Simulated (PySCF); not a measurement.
Symmetry of computed structures. The calculation used PBE0/pcSseg-1 in PySCF (dipole) on a GFN2-xTB geometry, gas phase. The symmetry is that of the one conformer found, every atom within 0.08 Å of its image; none is proved a minimum here.

(1) What symmetry has `[CH3:1][N:2]([CH3:3])[c:4]1[cH:5][p:6][cH:7][p:8][cH:9]1` with H–C1–N2–C3 -27° (nearest H), H–C3–N2–C1 -26° (nearest H)?

(2) `[CH3:1][CH2:2][CH2:3][C:4]1=[C:5]([F:6])[N:7]([CH3:8])[CH2:9][CH2:10]1` with C1–C2–C3–C4 180°, C2–C3–C4–C5 -116°, C4–C5–N7–C8 -150°, C5–N7–C9–C10 17°, N7–C9–C10–C4 -16°, C3–C4–C10–C9 -175°: symmetry, top, dipole?

(3) What symmetry has `[CH3:1][S:2][c:3]1[cH:4][p:5][c:6]([C:7]#[N:8])[p:9][cH:10]1` with C1–S2–C3–C4 180°, H–C1–S2–C3 -62° (nearest H)?

(4) `C[Si](C)(C)[Si](C)(C)C`: symmetry, top, dipole?

(5) What symmetry has `[O:1]=[C:2]=[P:3][CH2:4][c:5]1[cH:6][cH:7][cH:8][cH:9][cH:10]1` with C2–P3–C4–C5 -47°, P3–C4–C5–C6 101°?

## Answers

(1) C2; asymmetric top; symmetry number 2; 2 operations, which sort the 18 atoms into 11 sets; this conformer is chiral (no improper operation); dipole 4.20 D, along a, the twofold axis; heavy atoms equivalent by symmetry: C1/C3, C5/C9, P6/P8.

(2) C1; asymmetric top; symmetry number 1; this conformer is chiral (no improper operation); dipole 1.75 D.

(3) Cs; asymmetric top; symmetry number 1; 2 operations, which sort the 15 atoms into 14 sets; dipole 6.95 D, in the ab plane, which is the mirror; heavy atoms equivalent by symmetry: none.

(4) D3d; prolate symmetric top; symmetry number 6; 12 operations, which sort the 26 atoms into 4 sets; dipole forbidden by symmetry (computed 0.00 D); A, B, C = 1568, 878.1, 877.9 MHz.

(5) C1; asymmetric top; symmetry number 1; this conformer is chiral (no improper operation); dipole 1.72 D; A, B, C = 2082, 821.8, 707.3 MHz.

Run times: 5 timed runs behind this (PBE0/pcSseg-1 NMR shielding; inputs of 15 to 26 atoms) needed 36 s to 1.7 min of wall time each (median 54 s), on one thread of Arm Neoverse N1 or Arm Neoverse V2 (where recorded). Some hosts were shared, so the times are rough.
